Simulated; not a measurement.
The einsteinium ion Es2+, configuration [Rn] 5f11. Calculated with a radial shooting solver on a logarithmic mesh with Libxc functionals: scalar-relativistic Kohn-Sham, PBE, spin-polarised, spherical densities, finite nucleus; open shells are filled with parallel spins first (spin-orbit coupling, left out, can overturn this in heavy ions); Fermi nuclear charge, rms radius 5.85 fm (estimated from 0.836 A^(1/3) + 0.57 fm).

Unscreened Slater integrals over Kohn-Sham orbitals (cm^-1). They are taken over the spin-up orbitals.

integral,value
"F0(5f,5f)",177230
"F2(5f,5f)",86851
"F4(5f,5f)",56389
"F6(5f,5f)",41298
"F0(5f,6p)",138900
"F2(5f,6p)",60324
"G2(5f,6p)",39492
"G4(5f,6p)",28982
"F0(5f,6s)",162670
"G3(5f,6s)",50359
"F0(6p,6p)",122530
"F2(6p,6p)",66829
"F0(6p,6s)",135160
"G1(6p,6s)",82092
"F0(6s,6s)",154770

Derived for the open shells (J is the average intra-shell exchange parameter used in DFT+U). 5f: F4/F2 = 0.649, F6/F2 = 0.475, J = (286 F2 + 195 F4 + 250 F6)/6435 = 7173 cm^-1.

Timing: the calculation behind this took 0.25 s on one thread (processor not recorded).
